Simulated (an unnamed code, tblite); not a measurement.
Cost and result up the ladder for SiEtMe3 (C5H14Si) (20 atoms). The state is a singlet with charge 0. Geometry: PBE-D4/def2-SVP.

Cartesian coordinates in Å:
```
Si 0.486 0.025 -0.114
C -1.066 0.973 0.455
C -2.335 0.120 0.599
H -1.238 1.802 -0.267
H -0.823 1.469 1.422
H -3.208 0.718 0.936
H -2.619 -0.356 -0.363
H -2.198 -0.698 1.337
C 0.150 -0.798 -1.790
H -0.666 -1.547 -1.718
H 1.053 -1.322 -2.165
H -0.146 -0.047 -2.553
C 0.924 -1.308 1.163
H 1.831 -1.870 0.857
H 0.099 -2.041 1.282
H 1.124 -0.858 2.157
C 1.929 1.242 -0.282
H 2.145 1.744 0.684
H 1.704 2.030 -1.030
H 2.855 0.722 -0.607
```

The unnamed code on 2 threads of AMD EPYC 7R13 on a shared host and a share (18 GiB) of an NVIDIA H100 80GB HBM3; xTB runs through tblite. Times are rough, summed over both states, and most runs start from the orbitals of an earlier one. PBE0-D4/def2-TZVP serves as the yardstick here, not as an exact answer. The other state is a triplet.

The xTB rows come from tblite.

xTB has no spin-polarisation term.

| level | functions | wall time | vertical triplet (eV) | difference from PBE0-D4/def2-TZVP (eV) |
| --- | --- | --- | --- | --- |
| GFN2-xTB | 43 | - | 7.33 | -0.08 |
| GFN1-xTB | 57 | - | 7.39 | -0.02 |
| r2SCAN-D4/def2-TZVP | 276 | 18 s | 7.23 | -0.18 |
| PBE-D4/def2-TZVP (with forces) | 276 | 18 s | 6.88 | -0.53 |
| PBE0-D4/def2-TZVP | 276 | 22 s | 7.41 | 0.00 |
